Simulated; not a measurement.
`N[SiH2]I` + `[CH3][GeH3]` → `N[SiH2][CH2][GeH3]` + HI  (formal exchange of groups at the Si–I bond)

Calculated with an electronic-structure code (gas phase, PBE0-D4/def2-TZVP geometries, no zero-point term in ΔE). CCSD(T)/CBS adds triple-zeta CCSD(T) − MP2 to the extrapolated MP2 energy (def2 sets, frozen cores). DFT in def2-TZVPP. B3LYP here is the variant with VWN-RPA as its local correlation; programs differ in this. def2 core potentials past Kr. For Ge, I outer-core shells are correlated without core-valence functions, which leaves a few kJ/mol of doubt a bond. Scalar relativity is left out up to krypton. One conformer a species, not always the lowest.

`N[SiH2]I`:

Z-matrix (Å, degrees):
```
Si
I 1 2.468
N 1 1.704 2 115.5
H 1 1.478 2 105.5 3 -120.0
H 1 1.478 2 105.5 3 120.0
H 3 1.008 1 119.6 2 71.1
H 3 1.008 1 119.5 2 -71.1
```

`[CH3][GeH3]`:

Cartesian coordinates in Å:
```
C -0.784 -0.395 0.550
Ge 0.694 0.349 -0.487
H -0.442 -1.247 1.139
H -1.187 0.358 1.229
H -1.582 -0.728 -0.114
H 1.824 0.816 0.448
H 0.215 1.555 -1.315
H 1.262 -0.710 -1.449
```

`N[SiH2][CH2][GeH3]`:

Z-matrix (Å, degrees):
```
Si
C 1 1.872
N 1 1.718 2 115.9
H 1 1.489 2 108.9 3 120.9
H 1 1.488 2 107.6 3 -119.6
Ge 2 1.957 1 113.2 3 48.6
H 2 1.095 1 109.2 3 169.5
H 2 1.094 1 110.6 3 -72.7
H 3 1.006 1 121.3 2 -77.1
H 3 1.006 1 121.5 2 73.7
H 6 1.540 2 111.1 1 165.3
H 6 1.539 2 110.2 1 -74.3
H 6 1.541 2 110.1 1 45.1
```

HI:

Cartesian coordinates in Å:
```
I 0.593 -0.216 -0.499
H -0.593 0.216 0.499
```

```json
{"level": "PBE-D4", "ΔE (kJ/mol)": "95.4", "difference from CCSD(T)/CBS": "2.0"}
{"level": "r2SCAN-D4", "ΔE (kJ/mol)": "96.9", "difference from CCSD(T)/CBS": "3.5"}
{"level": "PBE0-D4", "ΔE (kJ/mol)": "95.9", "difference from CCSD(T)/CBS": "2.5"}
{"level": "B3LYP-D4", "ΔE (kJ/mol)": "93.5", "difference from CCSD(T)/CBS": "0.1"}
{"level": "ωB97X-V", "ΔE (kJ/mol)": "91.8", "difference from CCSD(T)/CBS": "-1.6"}
{"level": "ωB97M-V", "ΔE (kJ/mol)": "91.2", "difference from CCSD(T)/CBS": "-2.2"}
{"level": "PBE", "ΔE (kJ/mol)": "99.3", "difference from CCSD(T)/CBS": "5.9"}
{"level": "r2SCAN", "ΔE (kJ/mol)": "98.3", "difference from CCSD(T)/CBS": "4.9"}
{"level": "PBE0", "ΔE (kJ/mol)": "99.4", "difference from CCSD(T)/CBS": "6.0"}
{"level": "HF/def2-TZVPP", "ΔE (kJ/mol)": "103.2", "difference from CCSD(T)/CBS": "9.8"}
{"level": "MP2/def2-TZVPP", "ΔE (kJ/mol)": "94.2", "difference from CCSD(T)/CBS": "0.8"}
{"level": "SCS-MP2/def2-TZVPP", "ΔE (kJ/mol)": "92.5", "difference from CCSD(T)/CBS": "-0.9"}
{"level": "CCSD(T)/def2-TZVPP", "ΔE (kJ/mol)": "86.4", "difference from CCSD(T)/CBS": "-7.0"}
{"level": "MP2/def2-QZVPP", "ΔE (kJ/mol)": "98.3", "difference from CCSD(T)/CBS": "4.9"}
{"level": "SCS-MP2/def2-QZVPP", "ΔE (kJ/mol)": "96.6", "difference from CCSD(T)/CBS": "3.2"}
{"level": "CCSD/CBS(def2)", "ΔE (kJ/mol)": "94.2", "difference from CCSD(T)/CBS": "0.8"}
{"level": "CCSD(T)/CBS", "ΔE (kJ/mol)": "93.4", "difference from CCSD(T)/CBS": "0"}
```

Largest T1 diagnostic among the species: 0.011.

In def2-TZVPP, CCSD(T) changes the Hartree–Fock value by −16.8 kJ/mol (the triples alone add −0.8 kJ/mol) and MP2 changes it by −9.0 kJ/mol. The D4 term adds −5.8 kJ/mol with B3LYP and −3.5 kJ/mol with PBE0; it sums over pairs of atoms, weighted by their polarisabilities, and B3LYP, whose exchange is more repulsive, gets the larger term.

CCSD(T)/CBS has its own doubt, a few kJ/mol and more with outer-core shells, so smaller differences from it don't rank the levels.

Wall-clock times of runs on species here (2 to 13 atoms): PBE-D4/def2-TZVPP single point (4 runs), 0.4 to 2.6 s each on 2 to 4 threads; PBE0-D4/def2-TZVPP single point (4 runs), 0.35 to 3.4 s each on 2 to 4 threads; r2SCAN-D4/def2-TZVPP single point (4 runs), 0.8 to 5.5 s each on 2 to 4 threads; wB97M-V/def2-TZVPP single point (4 runs), 1.2 to 13 s each on 2 to 4 threads; MP2/def2-QZVPP single point (3 runs), 14 to 34 s each on 2 to 4 threads; PBE0-D4/def2-TZVP vibrational analysis (3 runs), 3.6 to 89 s each on 2 threads. They ran on Arm Neoverse V1 or Arm Neoverse V2 (where recorded). Some hosts were shared with other jobs. The program was a development build.
